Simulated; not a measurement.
B2+, 3 electrons, occupied as [He] 2s1 (the NIST ground configuration).

Calculated with a radial shooting solver on a logarithmic mesh with Libxc functionals: scalar-relativistic Kohn-Sham, LDA (Slater exchange, Perdew-Wang correlation), spin-polarised, spherical densities, finite nucleus; open shells are filled with parallel spins first; Fermi nuclear charge, rms radius 2.406 fm.

Energy parts (eV):
| part | energy |
|---|---|
| total | -629.733 |
| kinetic | 626.671 |
| electron-nucleus | -1381.048 |
| Hartree | 205.216 |
| exchange-correlation | -80.572 |

Orbitals (lengths in bohr, moments of r in powers of bohr; <r^-3> diverges for s and p1/2; r(max) is where P^2 peaks; r(90%) holds 90 % of the orbital's charge):
[
 {"orbital": "1s up", "occ.": "1", "eigenvalue (eV)": "-209.3287", "<r^2>": "0.1485", "<r^-3>": "-", "r(90%)": "0.595", "r(max)": "0.2117"},
 {"orbital": "1s down", "occ.": "1", "eigenvalue (eV)": "-208.5327", "<r^2>": "0.1479", "<r^-3>": "-", "r(90%)": "0.593", "r(max)": "0.2119"},
 {"orbital": "2s up", "occ.": "1", "eigenvalue (eV)": "-32.3695", "<r^2>": "3.109", "<r^-3>": "-", "r(90%)": "2.51", "r(max)": "1.368"},
 {"orbital": "2s down", "occ.": "0", "eigenvalue (eV)": "-28.7663", "<r^2>": "3.328", "<r^-3>": "-", "r(90%)": "2.61", "r(max)": "1.379"},
 {"orbital": "2p up", "occ.": "0", "eigenvalue (eV)": "-26.4900", "<r^2>": "2.988", "<r^-3>": "1.590", "r(90%)": "2.54", "r(max)": "1.245"},
 {"orbital": "2p down", "occ.": "0", "eigenvalue (eV)": "-23.1326", "<r^2>": "3.245", "<r^-3>": "1.579", "r(90%)": "2.67", "r(max)": "1.238"},
 {"orbital": "3s up", "occ.": "0", "eigenvalue (eV)": "-10.4251", "<r^2>": "19.51", "<r^-3>": "-", "r(90%)": "6.04", "r(max)": "3.836"},
 {"orbital": "3s down", "occ.": "0", "eigenvalue (eV)": "-9.7837", "<r^2>": "21.62", "<r^-3>": "-", "r(90%)": "6.36", "r(max)": "4.048"}
]

The highest occupied level is 2s up at -32.369 eV. For comparison, the ionisation energy in NIST's Atomic Spectra Database is 37.931 eV (measured). In exact Kohn-Sham theory the highest level is minus the ionisation energy, but local and semilocal functionals leave it too shallow, through self-interaction and a potential that decays too fast; potentials with the right tail come closer. Summed over all electrons, <r^2> = 3.405 bohr^2, which gives a Langevin (diamagnetic) susceptibility term of -2.7 x 10^-6 cm^3/mol. The spin density at the nucleus is 2.498 e/bohr^3 (1s 0.029, 2s 2.469). The electron density at the nucleus is 71.31 e/bohr^3 (large components only). The density falls to 0.001 e/bohr^3 at r = 2.86 bohr. Spin moment in Bohr magnetons: 1.

The run behind this took 0.06 s of wall time on one thread (processor not recorded).
